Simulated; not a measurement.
Reaction (redistribution): `N[SiH2][GaH2]` + `CS[SiH2]BCl` → `CS[SiH2][SiH2]N` + `Cl[BH][GaH2]`

Computed with an electronic-structure code on PBE0-D4/def2-TZVP structures; ΔE is electronic, products minus reactants. CCSD(T)/CBS is the MP2 limit (def2-TZVPP, def2-QZVPP) plus CCSD(T) − MP2 in def2-TZVPP, frozen cores. DFT in def2-TZVPP. B3LYP here is the variant with VWN-RPA as its local correlation; programs differ in this. For Ga outer-core shells are correlated without core-valence functions, which leaves a few kJ/mol of doubt a bond. Scalar relativity is left out up to krypton. One conformer a species, not always the lowest.

`N[SiH2][GaH2]`:

Z-matrix (Å, degrees):
```
Si
Ga 1 2.410
N 1 1.728 2 109.2
H 1 1.502 2 108.3 3 -126.1
H 1 1.491 2 111.5 3 119.0
H 2 1.578 1 121.0 3 17.9
H 2 1.574 1 121.9 3 -163.1
H 3 1.008 1 120.3 2 177.5
H 3 1.007 1 119.3 2 -39.4
```

`CS[SiH2]BCl`:

Z-matrix (Å, degrees):
```
C
S 1 1.816
H 1 1.090 2 111.0
H 1 1.090 2 106.7 3 118.4
H 1 1.089 2 111.2 3 -123.1
Si 2 2.127 1 99.5 3 59.4
B 6 2.020 2 115.3 1 65.4
H 6 1.489 2 105.9 1 -174.6
H 6 1.494 2 110.6 1 -57.4
Cl 7 1.738 6 121.9 2 1.4
H 7 1.195 6 122.2 2 -179.2
```

`CS[SiH2][SiH2]N`:

Cartesian coordinates in Å:
```
C -0.642 1.764 -1.158
S -1.468 1.345 0.404
Si -1.348 -0.791 0.308
Si 0.922 -1.375 0.257
N 1.657 -0.269 1.343
H -0.632 2.851 -1.228
H 0.386 1.400 -1.175
H -1.191 1.360 -2.009
H -2.090 -1.305 -0.879
H -2.024 -1.262 1.545
H 1.150 -2.780 0.698
H 1.424 -1.307 -1.152
H 1.212 0.619 1.515
H 2.645 -0.249 1.529
```

`Cl[BH][GaH2]`:

Cartesian coordinates in Å:
```
Cl 0.911 -2.105 0.654
B -0.296 -0.840 0.578
Ga 0.115 0.887 -0.515
H -1.302 -1.072 1.181
H -0.240 0.998 -2.044
H 0.813 2.133 0.146
```

| level | ΔE (kJ/mol) | difference from CCSD(T)/CBS |
| --- | --- | --- |
| PBE-D4 | 3.7 | 0.0 |
| r2SCAN-D4 | 3.7 | 0.0 |
| PBE0-D4 | 4.2 | 0.5 |
| B3LYP-D4 | 5.0 | 1.3 |
| ωB97X-V | 4.7 | 1.0 |
| ωB97M-V | 5.7 | 2.0 |
| B2PLYP | 6.9 | 3.2 |
| PBE | 5.8 | 2.1 |
| r2SCAN | 4.3 | 0.6 |
| PBE0 | 6.0 | 2.3 |
| B3LYP | 8.2 | 4.5 |
| HF/def2-TZVPP | 9.8 | 6.1 |
| MP2/def2-TZVPP | 4.5 | 0.8 |
| SCS-MP2/def2-TZVPP | 5.9 | 2.2 |
| CCSD/def2-TZVPP | 6.3 | 2.6 |
| CCSD(T)/def2-TZVPP | 5.6 | 1.9 |
| HF/def2-QZVPP | 9.8 | 6.1 |
| MP2/def2-QZVPP | 3.4 | -0.3 |
| SCS-MP2/def2-QZVPP | 4.8 | 1.1 |
| HF/CBS(def2) | 9.8 | 6.1 |
| MP2/CBS(def2) | 2.6 | -1.1 |
| CCSD/CBS(def2) | 4.4 | 0.7 |
| CCSD(T)/CBS | 3.7 | 0 |

Largest T1 diagnostic among the species: 0.014.

The D4 term adds −3.2 kJ/mol with B3LYP and −1.8 kJ/mol with PBE0; it sums over pairs of atoms, weighted by their polarisabilities, and B3LYP, whose exchange is more repulsive, gets the larger term. In def2-TZVPP, CCSD(T) changes the Hartree–Fock value by −4.3 kJ/mol (the triples alone add −0.7 kJ/mol) and MP2 changes it by −5.3 kJ/mol.

CCSD(T)/CBS has its own doubt, a few kJ/mol and more with outer-core shells, so smaller differences from it don't rank the levels.

Wall times of runs on species here (6 to 14 atoms): PBE0-D4/def2-TZVPP single point (4 runs), 2 to 4.1 s each on 2 to 4 threads, plus one NVIDIA H100 GPU for one of the runs; B3LYP-D4/def2-TZVPP single point (4 runs), 2 to 7 s each on 2 to 4 threads, plus one NVIDIA H100 GPU for one of the runs; wB97X-V/def2-TZVPP single point (4 runs), 2.8 to 11 s each on 2 to 4 threads, plus one NVIDIA H100 GPU for one of the runs; wB97M-V/def2-TZVPP single point (4 runs), 7.5 to 15 s each on 2 to 4 threads, plus one NVIDIA H100 GPU for one of the runs; CCSD(T)/def2-TZVPP single point (4 runs), 9 s to 3 min each on 2 to 4 threads, plus one NVIDIA H100 GPU for one of the runs; PBE0-D4/def2-TZVP vibrational analysis (2 runs), 61 s to 1.8 min each on 2 threads. They ran on various AMD EPYC and Arm Neoverse processors. The hosts and some GPUs were shared, so the times are rough. The program was a development build.
